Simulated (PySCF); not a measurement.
Identify the unknown among the candidates.

All candidates are C5H9NS.

- Triplet: lowest triplet excitation (Tamm–Dancoff): 4.06 eV [TDA PBE0/def2-SVPD]
- UV, first state: lowest singlet excitation: 4.86 eV (255 nm, f = 0.001) [TDDFT PBE0/def2-SVPD]
- Dipole: 3.27 D [PBE0/def2-SVPD]
- 1H NMR: chemical shifts (computed TMS as zero) by class: 7.77 (1 H), 7.28 (1 H), 4.90 (1 H), 4.19 (1 H), 3.59 (1 H), 2.22 (1 H), 1.04 (1 H), 0.79 (1 H), 0.62 (1 H) ppm [GIAO PBE0/pcSseg-1]
- NMR, other nuclei: isotropic shieldings of nuclei other than C and H, by class: -141 (1 N), 612 (1 S) ppm [GIAO PBE0/pcSseg-1]
- 13C NMR: chemical shifts (computed TMS as zero) by class: 155.6 (1 C), 68.6 (1 C), 20.5 (1 C), 19.3 (1 C), 17.1 (1 C) ppm [GIAO PBE0/pcSseg-1]
- Rotational structure: rotational constants A, B, C: 3.392, 1.553, 1.172 GHz [GFN2-xTB]
- UV, strongest line: among the 6 lowest singlet transitions: S4 at 6.25 eV (198 nm, f = 0.045) [TDDFT PBE0/def2-SVPD]

Electronic properties: PySCF, gas phase, density fitting. Levels stand in brackets. Isolated species at its GFN2-xTB geometry (one conformer only). Each NMR value is the plain mean over a class of atoms that symmetry, rotation or inversion makes alike.

Question: Which candidate is it?
A. `CCSCCC#N`
B. `C/N=C/C=C\SC`
C. `C=NC[C@@H]1C[C@@H]1S`
D. `NC(=S)CC1CC1`
E. `N[C@]12C[C@](S)(C1)C2`

Answer: C. It is `C=NC[C@@H]1C[C@@H]1S`. Numbering: `[CH2:1]=[N:2][CH2:3][C@@H:4]1[CH2:5][C@@H:6]1[SH:7]`. Its formula, C5H9NS, gives 2 degrees of unsaturation: 1 ring and 1 π bond in the structure found. 5 carbons fall into 5 classes; from least to most shielded: imine carbon [C1] (155.6 ppm), chain sp3 carbon bound to nitrogen [C3] (68.6 ppm), three-membered-ring carbon [C4] (20.5 ppm), three-membered-ring carbon [C5] (19.3 ppm), ring sp3 carbon bound to sulfur [C6] (17.1 ppm). Hydrogen classes from least to most shielded: 1 H on an imine carbon, C1 (7.77 ppm), 1 H on an imine carbon, C1 (7.28 ppm), 1 H on a thiol sulfur, S7 (4.90 ppm), 1 H on an sp3 carbon bound to nitrogen, C3 (4.19 ppm), 1 H on an sp3 carbon bound to nitrogen, C3 (3.59 ppm), 1 H on an sp3 carbon bound to sulfur, C6 (2.22 ppm), 1 H on a three-membered-ring carbon, C5 (1.04 ppm), 1 H on a three-membered-ring carbon, C4 (0.79 ppm), 1 H on a three-membered-ring carbon, C5 (0.62 ppm). The other shieldings belong to: -141 ppm, imine nitrogen [N2]; 612 ppm, thiol sulfur [S7]. S1 is mainly HOMO−1→LUMO (weight 0.84); the largest Löwdin shares of the orbital it empties are 0.46 on the imine nitrogen, 0.10 on the imine carbon, 0.10 on the thiol sulfur and 0.09 on the sp3 carbon bound to nitrogen, of the orbital it fills 0.38 on the imine carbon, 0.35 on the imine nitrogen, 0.08 on a hydrogen on a C=N carbon and 0.07 on a hydrogen on a C=N carbon. The optimised geometry has point group C1 and is an asymmetric top.

The others, at the same levels:
- `CCSCCC#N` fails: its computed 13C shifts are 122.3 (1 C), 37.4 (1 C), 37.4 (1 C), 22.9 (1 C), 19.3 (1 C) ppm, 1H shifts are 2.68 (2 H), 2.57 (2 H), 2.37 (2 H), 1.31 (3 H) ppm and rotational constant A is 4.170 GHz (against 3.392 GHz).
- `C/N=C/C=C\SC` fails: its computed 13C shifts are 159.7 (1 C), 158.1 (1 C), 118.7 (1 C), 45.1 (1 C), 26.6 (1 C) ppm, 1H shifts are 8.18 (1 H), 7.11 (1 H), 6.33 (1 H), 3.82 (3 H), 1.78 (3 H) ppm and lowest singlet excitation is 3.74 eV (331 nm, f = 0.000) (against 4.86 eV).
- `N[C@]12C[C@](S)(C1)C2` fails: it has 3 carbon classes against 5; its computed 13C shifts are 59.9 (3 C), 51.4 (1 C), 36.6 (1 C) ppm, 1H shifts are 2.06 (1 H), 1.60 (6 H), 1.28 (2 H) ppm and rotational constant A is 6.012 GHz (against 3.392 GHz).
- `NC(=S)CC1CC1` fails: it has 4 carbon classes against 5; its computed 13C shifts are 214.1 (1 C), 51.9 (1 C), 12.2 (1 C), 5.6 (2 C) ppm, 1H shifts are 6.83 (1 H), 6.68 (1 H), 2.66 (2 H), 0.75 (1 H), 0.60 (2 H), 0.12 (2 H) ppm and lowest singlet excitation is 3.41 eV (364 nm, f = 0.000) (against 4.86 eV).

Each candidate is one conformer, not necessarily the lowest. Dipoles, sizes and rotational constants follow the conformer. The torsions of the flexible species, by atom-mapped SMILES:
- `[CH2:1]=[N:2][CH2:3][C@@H:4]1[CH2:5][C@@H:6]1[SH:7]`: C1–N2–C3–C4 121°, N2–C3–C4–C5 140°, H–S7–C6–C5 -114°
- `[CH3:1][CH2:2][S:3][CH2:4][CH2:5][C:6]#[N:7]`: C1–C2–S3–C4 68°, C2–S3–C4–C5 -102°, S3–C4–C5–C6 177°
- `[CH3:1]/[N:2]=[CH:3]/[CH:4]=[CH:5]\[S:6][CH3:7]`: N2–C3–C4–C5 1°, C4–C5–S6–C7 179°
- `[NH2:1][C@:2]12[CH2:3][C@:4]([SH:5])([CH2:6]1)[CH2:7]2`: H–N1–C2–C3 62°, H–N1–C2–C3 -60°, H–S5–C4–C3 180°
- `[NH2:1][C:2](=[S:3])[CH2:4][CH:5]1[CH2:6][CH2:7]1`: N1–C2–C4–C5 -36°, C2–C4–C5–C6 160°, H–N1–C2–S3 -1°, H–N1–C2–S3 -178°

Time and hardware: 10 timed runs behind this (inputs of 16 atoms) took 11 to 73 s of wall time each (median 40 s), on one thread of various AMD EPYC and Arm Neoverse processors (where recorded). Of these: PBE0/pcSseg-1 NMR shielding (5 runs), 11 to 70 s each; TDDFT PBE0/def2-SVPD (3 runs), 30 to 73 s each. This isn't a like-for-like benchmark. Some hosts were shared with other jobs.
